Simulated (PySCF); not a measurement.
Isomers of C2H10Si2. Isolated molecules, 0 K electronic values unless said otherwise. One relaxed conformer stands for each flexible species; it need not be the lowest. Strings in code marks are SMILES.

Calculation: PBE0-D3(BJ)/def2-TZVP (PySCF). 

```json
[
 {"species": "`C[SiH2][SiH2]C` (C–Si–Si–C torsion 180°)", "HOMO–LUMO gap (eV)": "7.75", "HOMO (eV)": "-7.70"},
 {"species": "`C[SiH](C)[SiH3]`", "HOMO–LUMO gap (eV)": "8.14", "HOMO (eV)": "-7.74"},
 {"species": "`C(C)([SiH3])[SiH3]`", "HOMO–LUMO gap (eV)": "8.60", "HOMO (eV)": "-8.30"},
 {"species": "`CC[SiH2][SiH3]` (C–C–Si–Si torsion 59°)", "HOMO–LUMO gap (eV)": "(withheld)", "HOMO (eV)": "(withheld)"},
 {"species": "`C[SiH2]C[SiH3]` (C–Si–C–Si torsion 61°)", "HOMO–LUMO gap (eV)": "9.11", "HOMO (eV)": "(withheld)"},
 {"species": "`[SiH3]CC[SiH3]` (Si–C–C–Si torsion 180°)", "HOMO–LUMO gap (eV)": "8.39", "HOMO (eV)": "-8.01"}
]
```

Fill in the missing entries.


- `CC[SiH2][SiH3]` (C–C–Si–Si torsion 59°), HOMO–LUMO gap (eV): 8.10
- `CC[SiH2][SiH3]` (C–C–Si–Si torsion 59°), HOMO (eV): -7.95
- `C[SiH2]C[SiH3]` (C–Si–C–Si torsion 61°), HOMO (eV): -8.57
